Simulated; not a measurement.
System: C7H13, net charge 0, doublet state. It need not be the lowest isomer of its formula. SMILES: [CH](CC=C)C(C)C
Structure (B3LYP-D3(BJ)/def2-TZVP minimum search):
```
C
H 1 1.0957
C 1 1.4922 2 108.03
H 3 1.0851 1 117.96 2 175.57
C 3 1.4945 4 119.38 1 -171.47
H 5 1.0937 3 109.86 4 -18.39
H 5 1.0970 6 107.20 3 119.61
C 5 1.5094 6 109.29 7 117.16
C 8 1.3270 5 124.91 6 -125.24
H 9 1.0826 8 121.71 5 -178.48
H 9 1.0844 10 116.88 8 179.73
H 8 1.0866 9 119.49 10 -0.82
C 1 1.5357 2 108.23 3 120.49
H 13 1.0910 1 111.25 2 -59.74
H 13 1.0925 14 108.32 1 -122.16
H 13 1.0930 14 107.85 15 -116.47
C 1 1.5399 2 107.43 3 -120.40
H 17 1.0900 1 110.99 2 59.35
H 17 1.0928 18 108.17 1 -121.39
H 17 1.0930 18 108.36 19 -116.80
```
Charge 0, spin multiplicity 2.

Computed values are from the program. Correlated levels leave the core frozen unless marked. Open shells are spin-unrestricted. Spin-orbit coupling is left out. Non-relativistic. CBS marks a two-point X^-3 extrapolation of the correlation energy; Hartree-Fock from the larger set. [CCSD(T)-MP2]/basis is that difference in the basis named.

The atomisation energy De comes out as 8078.3 kJ/mol at RI-MP2/CBS(cc-pVTZ,cc-pVQZ)+[CCSD(T)-MP2]/cc-pVTZ. The total energy comes out as -274.1156 Eh at RI-MP2/CBS(cc-pVTZ,cc-pVQZ)+[CCSD(T)-MP2]/cc-pVTZ, the dipole moment comes out as 0.07 D at CCSD(T)/aug-cc-pVDZ and the T1 diagnostic is 0.011 at CCSD/cc-pVTZ.
